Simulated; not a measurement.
One start relaxed at several levels (unnamed code in def2-TZVP; the program runs unrestricted): TiF4, multiplicity 3.

```xyz
5

Ti     0.0148     0.0104    -0.0228
F      1.0921     0.7909    -1.0144
F      0.8257    -1.0811     1.0042
F     -1.0845    -0.8494    -0.9302
F     -0.8480     1.1292     0.9632
```
Charge 0, spin multiplicity 3.

Bonds are judged by distance (1.2 times the sum of covalent radii, 1.32 for bridging hydrogen, 1.5 where pieces are held stiffly; atoms across a flat four-ring of two O, N, S or halogen bridges, and doubly bridged s-block atoms, are not joined).

The multiplicity alone is fixed; the levels may sit in different spatial states.

| level | first stationary point | lowering from it (kcal/mol) | final structure | point group | F–Ti bonds (Å) | lowest mode (cm⁻¹) | rough cost (core-s, shared machine) |
|---|---|---|---|---|---|---|---|
| PBE | minimum | 0.0 | same bonds, four-coordinate with largest angles of 120° and 115° | C2v | 1.776 to 1.974 | 85 | 200 |
| r2SCAN | minimum | 0.0 | same bonds, four-coordinate with largest angles of 121° and 115° | C2v | 1.768 to 1.959 | 86 | 400 |
| B3LYP (VWN5) | minimum | 0.0 | same bonds, four-coordinate with largest angles of 122° and 115° | C2v | 1.777 to 1.971 | 91 | 300 |
| PBE0 | minimum | 0.0 | same bonds, four-coordinate with largest angles of 122° and 115° | C2v | 1.766 to 1.956 | 94 | 300 |

PBE: At this level the state lies 118.2 kcal/mol above the end found at multiplicity 1.
PBE: At the end point <S²> = 2.00.
r2SCAN: At this level the state lies 116.7 kcal/mol above the end found at multiplicity 1.
r2SCAN, B3LYP (VWN5), PBE0: At the end point <S²> = 2.01.
B3LYP (VWN5): At this level the state lies 111.3 kcal/mol above the end found at multiplicity 1.
PBE0: At this level the state lies 112.2 kcal/mol above the end found at multiplicity 1.
